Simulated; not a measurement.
The numbers below are computed, except where a source is named.
Question: Valence configurations of U II (all share [Rn]). Level of theory: scalar-relativistic Kohn-Sham, PBEsol, spin-polarised, spherical densities, finite nucleus; open shells are filled with parallel spins first (spin-orbit coupling, left out, can overturn this in heavy ions); Fermi nuclear charge, rms radius 5.8571 fm (a radial shooting solver on a logarithmic mesh with Libxc functionals). Order these by energy: 5f2 6d3; 5f3.5 6d0.5 7s1; 5f2.5 7s2 7p0.5; 5f3 7s2; 5f2 6d1 7s2; 5f2 7s2 7p1; 5f3.5 6d1.5; 5f4 6d1; 5f3 6d1 7s1; 5f4 7s1.

Answer: From the lowest, in eV above it: 5f4 7s1 0.000; 5f3.5 6d0.5 7s1 0.175; 5f3 7s2 0.497; 5f3 6d1 7s1 0.770; 5f4 6d1 1.769; 5f3.5 6d1.5 1.777; 5f2.5 7s2 7p0.5 3.836; 5f2 6d1 7s2 3.894; 5f2 6d3 4.327; 5f2 7s2 7p1 8.284. NIST lists [Rn] 5f3 7s2 as the ground configuration; this level of theory puts 5f4 7s1 lower, by 0.497 eV. The energies are those of spherical high-spin densities, not of single terms.

Timing: 10 timed runs behind this needed 0.42 to 0.47 s of wall time each (median 0.45 s), on one thread (processor not recorded).
